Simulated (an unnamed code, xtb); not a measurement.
One start relaxed at several levels (xtb for GFN2-xTB, else the unnamed code in def2-TZVP; the unnamed code runs restricted): GeF3(OH), start shape: square planar, trans F/F, F/O.

```xyz
6

Ge    -0.4069    -0.0304    -0.0013
F     -0.4967     1.2217    -1.1505
F     -2.0230     0.2629     0.4445
F     -0.3171    -1.2824     1.1480
O      1.2914    -0.3385    -0.4697
H      1.9523     0.1668     0.0291
```
Charge 0, spin multiplicity 1.

The start has about Cs symmetry, which a relaxation tends to keep; saddle points are then followed down their imaginary modes, and whether a run stops on one can hang on numerical noise. Bonds are judged by distance (1.2 times the sum of covalent radii, 1.32 for bridging hydrogen, 1.5 where pieces are held stiffly; atoms across a flat four-ring of two O, N, S or halogen bridges, and doubly bridged s-block atoms, are not joined).

| level | first stationary point | lowering from it (kcal/mol) | final structure | point group | F–Ge bonds (Å) | Ge–O bonds (Å) | O–H bonds (Å) | lowest mode (cm⁻¹) | rough cost (core-s, shared machine) |
|---|---|---|---|---|---|---|---|---|---|
| GFN2-xTB | minimum | 0.0 | same bonds, tetrahedral | Cs | 1.673 to 1.692 | 1.676 | 0.960 | 101 | - |
| B3LYP (VWN5)-D3(BJ) | first-order saddle, 78i cm⁻¹ | 0.1 | same bonds, tetrahedral | Cs | 1.705 to 1.714 | 1.739 | 0.965 | 83 | 500 |
